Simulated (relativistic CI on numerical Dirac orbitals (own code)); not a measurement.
Method of calculation: Dirac-Coulomb-Breit CI, orbitals from a KLI potential per configuration, model QED (radiative potential, 1s self-energy scaled to tabulated hydrogen-like ionisation energies), unscaled Slater integrals (own radial code, finite nucleus).

The strongest absorption lines from the ground level of an ion, among the configurations computed and to levels below about 27300 eV (vacuum wavelength in Å, gf): 0.5560 (0.87), 0.5712 (0.87), 0.5714 (1.4), 0.5716 (1.8), 0.6032 (0.67), 0.7347 (4.1), 0.7356 (1.3), 2.0959 (0.58).

Q: Which ion is it?
A. Bk⁸⁷⁺
B. Bk⁸⁹⁺
C. Bk⁹¹⁺
D. Bi⁷⁵⁺

A: B. Bk⁸⁹⁺ has 8 electrons and the ground level 2s²2p⁴ ³P2; the strongest line goes to 2s²2p³3d ³D°3. The pattern of lines fixes the number of electrons, and along that sequence the line energies rise steadily with the charge (about as its square where n changes within one kind of shell, about linearly where n is kept but much faster in heavy ions where fine structure, which grows about as Z⁴, sets the gap, and irregularly where shells cross), which fixes Z. Configurations outside the model, such as inner-shell arrays, can give stronger lines. At this charge energies of transitions that change n are usually good to better than 1 %, and those within a shell (Δn = 0) to a few per cent.

LS names give the leading component of a level, which can be under half, so a name can repeat, a term be missing and a line seem to break the LS rules.

The calculation behind this took 0.95 s of wall time on one thread (processor not recorded).
